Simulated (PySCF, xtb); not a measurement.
In(H)2(F)(SH2) (FH₄InS), SMILES S.[F][InH2] (of its parts, which are bonded in the computed structure), neutral, multiplicity 1.

GFN2-xTB in xtb at its own geometry gives an orbital gap of 4.87 eV and a dipole moment of 2.67 D.

Geometry optimised at B3LYP-D3(BJ)/def2-SVP. The geometry has at least one imaginary mode, so it is a saddle point at that level. The def2 effective core potentials stand for the cores of In; spin–orbit coupling is left out.

**Question.** What does M06-2X/def2-TZVPD (PySCF) give? (The exact figures need the calculation; the answer reports its results.)

**Answer.** gap 8.99 eV (levels -9.48 and -0.49 eV), dipole 2.62 D.
